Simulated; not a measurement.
Two members of one family (Series Nb(Se)X3), computed with an electronic-structure code in the gas phase; def2 core potentials for Nb, no spin–orbit coupling. The two geometries come from different levels. Binding counts from free atoms in the multiplicity of their measured ground term, without zero-point energy. Names give formal oxidation states. The structures are stationary points that may keep the symmetry of their start.

First: NbSe(OH)3 (singlet, charge 0, r2SCAN-D4/def2-SVP geometry).

```xyz
8

Nb   -0.0269   -0.0023   -0.0254
Se   -1.6957   -0.1888   -1.5932
O    -0.5598   -0.8224    1.5887
H    -1.3618   -1.2833    1.8637
O     0.3482    1.8156    0.3092
H    -0.0120    2.6421   -0.0352
O     1.5430   -0.8443   -0.6478
H     1.7650   -1.3165   -1.4600
```

```
              level  HOMO (eV)  LUMO (eV)  gap (eV)  binding per atom (eV)
    PBE-D4/def2-SVP      -6.03      -2.33      3.70                   4.48
  BLYP-D4/def2-TZVP      -5.98      -2.43      3.56                   4.39
r2SCAN-D4/def2-TZVP      -6.43      -2.49      3.94                   4.28
   PBE0-D4/def2-SVP      -7.18      -1.67      5.51                   4.21
  PBE0-D4/def2-TZVP      -7.26      -1.85      5.41                   4.18
```

Metal–donor distances: 1 × Se 2.30 Å, 3 × O 1.89 Å.

Second: NbSe(SMe)3 (singlet, charge 0, PBE-D4/def2-SVP geometry).

Cartesian coordinates in Å:
```
Nb -0.065 -0.141 0.343
Se 0.339 0.668 -1.772
S 1.445 -1.874 0.845
C 3.046 -1.464 0.033
H 2.924 -1.481 -1.067
H 3.778 -2.234 0.347
H 3.401 -0.467 0.353
S -2.261 -0.970 0.480
C -2.694 -1.682 -1.162
H -2.714 -0.879 -1.924
H -3.697 -2.140 -1.064
H -1.961 -2.456 -1.455
S 0.205 1.580 1.923
C -0.356 3.149 1.137
H 0.305 3.398 0.286
H -0.297 3.939 1.910
H -1.400 3.054 0.786
```

Task: Estimate the same table for the second.

Result: 
| level | HOMO (eV) | LUMO (eV) | gap (eV) | binding per atom (eV) |
| --- | --- | --- | --- | --- |
| PBE-D4/def2-SVP | -5.93 | -3.24 | 2.69 | 3.97 |
| BLYP-D4/def2-TZVP | -5.81 | -3.16 | 2.65 | 3.87 |
| r2SCAN-D4/def2-TZVP | -6.24 | -3.30 | 2.94 | 3.86 |
| PBE0-D4/def2-SVP | -7.08 | -2.66 | 4.42 | 3.86 |
| PBE0-D4/def2-TZVP | -7.08 | -2.68 | 4.40 | 3.84 |

Metal–donor distances: 1 × Se 2.30 Å, 3 × S 2.35 Å.

Wall time of the runs: PBE-D4/def2-SVP single point (3 runs, 8 to 17 atoms), 1.9 to 16 s each; BLYP-D4/def2-TZVP single point (2 runs, 8 to 17 atoms), 3 to 14 s each; PBE0-D4/def2-SVP single point (4 runs, 8 to 17 atoms), 3.5 to 50 s each; r2SCAN-D4/def2-SVP relaxation (8 atoms), 28 s; r2SCAN-D4/def2-TZVP single point (4 runs, 8 to 17 atoms), 6.5 to 69 s each; PBE0-D4/def2-TZVP single point (4 runs, 8 to 17 atoms), 5 to 38 s each; PBE-D4/def2-SVP relaxation (17 atoms), 55 s. They ran on 4 threads of Intel Xeon at 2.5 GHz. This isn't a like-for-like benchmark. The hosts were shared, so the times are rough. The program was a development build.
